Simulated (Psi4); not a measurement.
The aim was a calculation of selenium hexafluoride (F$_{6}$Se), singlet, geometry from GFN2-xTB with R2SCAN/6-31G (Psi4).

The Psi4 input:
```
memory 2 GB

molecule {
0 1
F     0.97227429   -1.31989934   -0.49748921
Se   -0.00000000    0.00000000    0.00000000
F     1.22973411    1.08914258   -0.48628133
F    -1.22973411   -1.08914258    0.48628133
F    -0.69092966    0.08112488   -1.56556125
F     0.69092966   -0.08112488    1.56556125
F    -0.97227429    1.31989934    0.49748921
}

set {
  basis 6-3g1
}

energy('r2scan')
print_variables()
```

It wrote (shortened):

```
Traceback (most recent call last):
  File "psi4", line 375, in <module>
  File "<string>", line 27, in <module>
  File "site-packages/psi4/driver/driver.py", line 533, in energy
  File "site-packages/psi4/driver/procrouting/proc.py", line 2760, in run_scf
  File "site-packages/psi4/driver/procrouting/proc.py", line 1934, in scf_helper
  File "site-packages/psi4/driver/p4util/python_helpers.py", line 229, in _core_wavefunction_build
  File "site-packages/psi4/driver/p4util/python_helpers.py", line 169, in _pybuild_basis
  File "site-packages/psi4/driver/qcdb/libmintsbasisset.py", line 722, in pyconstruct
  File "site-packages/psi4/driver/qcdb/libmintsbasisset.py", line 976, in construct

psi4.driver.qcdb.exceptions.BasisSetNotFound: BasisSet::construct: Unable to find a basis set for atom 1 for key BASIS among:
  Shell Entries: ['F']
  Basis Sets: [('6-3G1', '6-3G1', None)]
  File Path: tmpkx39z_43, tmpkx39z_43, basis
  Input Blocks:

Printing out the relevant lines from the Psithon --> Python processed input file:
    F     0.69092966   -0.08112488    1.56556125
    F    -0.97227429    1.31989934    0.49748921
    """)
    core.IO.set_default_namespace("")
    core.set_global_option("BASIS", "6-3g1")
--> energy('r2scan')
    print_variables()

!----------------------------------------------------------------------------------!
!                                                                                  !
!  BasisSet::construct: Unable to find a basis set for atom 1 for key BASIS among: !
!   Shell Entries: ['F']                                                           !
!   Basis Sets: [('6-3G1', '6-3G1', None)]                                         !
!   File Path: tmpkx39z_43, !
!     tmpkx39z_43,          !
!     basis                                          !
!   Input Blocks:                                                                  !
!                                                                                  !
!----------------------------------------------------------------------------------!

QcdbException BasisSetNotFound: BasisSet::construct: Unable to find a basis set for atom 1 for key BASIS among:
  Shell Entries: ['F']
  Basis Sets: [('6-3G1', '6-3G1', None)]
  File Path: tmpkx39z_43, tmpkx39z_43, basis
  Input Blocks:
```

Question: What went wrong, and how is it mended?

Answer: The basis name is misspelt as 6-3g1. The program stops before any SCF cycle: `psi4.driver.qcdb.exceptions.BasisSetNotFound: BasisSet::construct: Unable to find a basis set for atom 1 for key BASIS among:`. Mend: type 6-31G.
```diff
 set {
-  basis 6-3g1
+  basis 6-31g
 }
```
The mended run converges to -2999.68071 Eh.
